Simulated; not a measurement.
Species: [Zn(N(CH3)2)2] (charge 0, multiplicity 1).

Problem. Give a relaxed geometry from PBE-D3(BJ)/def2-SVP.

Solution. One answer among several that fit: the end point of this relaxation, one of several conformers.
Cartesian coordinates (Å) in one orientation:
```xyz
19

Zn    -0.006     0.304     0.081
N      0.029     0.749    -1.676
C      0.954     0.167    -2.619
C     -0.789     1.794    -2.242
H      0.432    -0.289    -3.501
H      1.675     0.916    -3.040
H      1.560    -0.637    -2.151
H     -0.185     2.653    -2.639
H     -1.410     1.429    -3.102
H     -1.491     2.211    -1.491
N     -0.040    -0.185     1.826
C     -0.935    -1.190     2.346
C      0.746     0.468     2.844
H     -0.389    -2.006     2.890
H     -1.678    -0.776     3.078
H     -1.516    -1.677     1.535
H      0.116     0.994     3.610
H      1.388    -0.253     3.416
H      1.426     1.229     2.407
```
